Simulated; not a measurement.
Reaction (atomization): `C[O][In]([CH3])[F]` → 2 C• + F• + 6 H• + In• + O•

Isolated molecules relaxed with PBE0-D4/def2-TZVP; ΔE leaves out vibrations. CCSD(T)/CBS adds triple-zeta CCSD(T) − MP2 to the extrapolated MP2 energy (def2 sets, frozen cores). This one scheme is used for every species, atoms too. For atomizations the MP2-based limit and the directly extrapolated one differ by several kJ/mol either way, and by 10 to 25 for some Ge, Se and Sn compounds, so smaller differences from it don't rank the levels. Functionals use def2-TZVPP. B3LYP here is the variant with VWN-RPA as its local correlation; programs differ in this. No spin–orbit coupling; open shells (•) take unrestricted orbitals. Spin–orbit coupling would lower the free atoms: a little for C, F, O; strongly for In. def2 core potentials past Kr. Bonds to In are less sure, by a few kJ/mol each and by 10 to 20 or more in all where they break to atoms, as the def2 sets lack core-valence functions. One conformer a species, not always the lowest.

`C[O][In]([CH3])[F]`:

Cartesian coordinates in Å:
```
C -0.734 -0.605 2.218
O -0.457 0.370 1.241
In 0.198 -0.087 -0.556
C 0.709 1.089 -2.239
F 0.340 -2.046 -0.603
H -0.549 -1.629 1.876
H -1.784 -0.534 2.524
H -0.113 -0.427 3.105
H -0.126 1.739 -2.496
H 0.939 0.428 -3.072
H 1.578 1.701 -2.000
```

CCSD(T)/CBS gives +40.47 eV.

Task: Another level gave +39.97 eV. Which?
A. B97M-V/def2-TZVPP
B. HF/def2-TZVPP
C. B3LYP/def2-TZVPP
D. r2SCANh-D4/def2-TZVPP

Result: D. r2SCANh-D4 39.97, B97M-V 40.20, HF/def2-TZVPP 28.77, B3LYP 39.71 eV.

Largest T1 diagnostic among the species: 0.016.

Leaving LDA and LC-ωPBE aside and taking each functional with its dispersion term where it has one, the values, not all of them listed here, spread over 2.29 eV, from BHLYP-D4 to PBE-D4. LDA lies +5.46 eV from PBE without D4, its usual overbinding. In def2-TZVPP, CCSD(T) changes the Hartree–Fock value by +10.56 eV (the triples alone add +0.64 eV) and MP2 changes it by +11.26 eV; breaking electron pairs costs correlation energy, which Hartree–Fock lacks. From r2SCAN to r2SCAN0 (25 % exact exchange), in def2-TZVPP and without D4, ΔE moves by −0.83 eV: exact exchange takes away binding that semilocal exchange gives to molecules.

Wall times of runs on species here (11 atoms): LC-wPBE/def2-TZVPP single point, 2.4 s; BHLYP-D4/def2-TZVPP single point, 3 s; PBE0-D4/def2-TZVPP single point, 3.1 s; B97M-V/def2-TZVPP single point, 11 s; PBE0-D4/def2-TZVP relaxation, 54 s; CCSD(T)/def2-TZVPP single point, 5.6 min. They ran on 4 threads of Arm Neoverse V2. The hosts were shared with other jobs. The program was a development build.
